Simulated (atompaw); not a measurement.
# Pseudopotential generation for oxygen: PAW (atompaw), PBE, scalar-relativistic.

Input for atompaw 4.2.0.5:

```
O 8
GGA-PBE scalarrelativistic loggrid 1500 logderivrange -4 5 226
2 2 0 0 0 0
2 1 4
0 0 0
c
v
v
2
1.50 1.40 1.35 1.15
y
0.85
n
y
-0.05
n
y
0.3
y
2.6
n
custom rrkj gramschmidtortho sinc
bessel
0.90
0.90
1.50
1.50
1.50
1.35
PWSCFOUT
UPFDX 0.0125d0 UPFXMIN -7.d0 UPFZMESH 8.d0
END
```

Command:

```bash
atompaw < O.input > O.log
```

The program printed (summary file):

```
[... start of the log left out ...]
   Valence                  :      -41.15661530367223

 PAW parameters:
       lmax =            2
         rc =    1.5036989599073352
        irc =          975
   rc_shape =    1.4046200936833133
    rc_vloc =    1.3524235598535161
    rc_core =    1.1535434207955506
   Vloc: truncated form - Vps(r)=A.sin(qr)/r for r<rc
   Projector type: RRKJ pseudization + Gram-Schmidt ortho.
   Sinc^2 compensation charge shape zeroed at   1.4046E+00

 Number of basis functions     6
 No.   n  nodes  l      Energy         Cp coeff         Occ
  1    2    1    0   -0.1761144E+01  0.1000000E+01  0.2000000E+01
  2  999    2    0    0.8500000E+00 -0.6772791E-01  0.0000000E+00
  3    2    0    1   -0.6637386E+00  0.1000000E+01  0.4000000E+01
  4  999    1    1   -0.5000000E-01  0.5606153E-03  0.0000000E+00
  5  999    0    2    0.3000000E+00  0.1000000E+01  0.0000000E+00
  6  999    1    2    0.2600000E+01 -0.3941600E-02  0.0000000E+00

 Eigenvalues of overlap operator (in the basis of projectors):
    1       -4.85817835E+03
    2        3.84095672E-01
    3        1.02749448E+00
    4        1.53805117E+00
    5        1.17016715E+01
    6        2.39023416E+01

The overlap operator has at least one negative eigenvalue!
It might be not positive definite...
Program is stopping.
This probably means that your projectors are too similar
or that your PAW basis is incomplete.
Advice: try to change your input parameters (f.i. : reference energies).
```

The run stopped because the overlap operator built from these waves and projectors is not positive definite.

The run took about 1.5 s on one core of a shared server CPU.
